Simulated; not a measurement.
Calculated with an electronic-structure code (gas phase, PBE0-D4/def2-TZVP geometries, no zero-point term in ΔE). CCSD(T)/CBS is the MP2 limit (def2-TZVPP, def2-QZVPP) plus CCSD(T) − MP2 in def2-TZVPP, frozen cores. This one scheme is used for every species. DFT in def2-TZVPP. Elements past krypton have def2 core potentials. For I, Sn outer-core shells are correlated without core-valence functions, which leaves a few kJ/mol of doubt a bond.

Reaction (redistribution): `[CH3][Sn]([Cl])([Cl])[Cl]` + `BI` → `[Cl][Sn]([Cl])([Cl])[I]` + `BC`

```csv
species,r2SCAN0-D4 energy (Eh)
`[CH3][Sn]([Cl])([Cl])[Cl]`,-1634.95137
`BI`,-323.83631
`[Cl][Sn]([Cl])([Cl])[I]`,-1892.88906
`BC`,-65.91070
```

Work out ΔE.

ΔE = (-1892.88906) + (-65.91070) − (-1634.95137) − (-323.83631) = -0.01208 Eh = -31.7 kJ/mol. CCSD(T)/CBS gives -27.0 kJ/mol.

Largest T1 diagnostic among the species: 0.012.

At CCSD(T), def2-SVP lies −4.2 kJ/mol from the extrapolated value and def2-TZVPP +12.1 kJ/mol. From PBE to PBE0 (25 % exact exchange), in def2-TZVPP and without D4, ΔE moves by −3.3 kJ/mol. In def2-TZVPP, CCSD(T) changes the Hartree–Fock value by +23.0 kJ/mol (the triples alone add +3.0 kJ/mol) and MP2 changes it by +20.3 kJ/mol.

Wall times of runs on species here (4 to 8 atoms): CCSD(T)/def2-SVP single point (4 runs), 0.45 to 5.5 s each; PBE0-D4/def2-TZVP vibrational analysis (4 runs), 7.5 s to 2.9 min each. They ran on 2 to 4 threads of Arm Neoverse V1 or Intel Xeon Platinum 8488C (where recorded). Some hosts were shared with other jobs. The program was a development build.
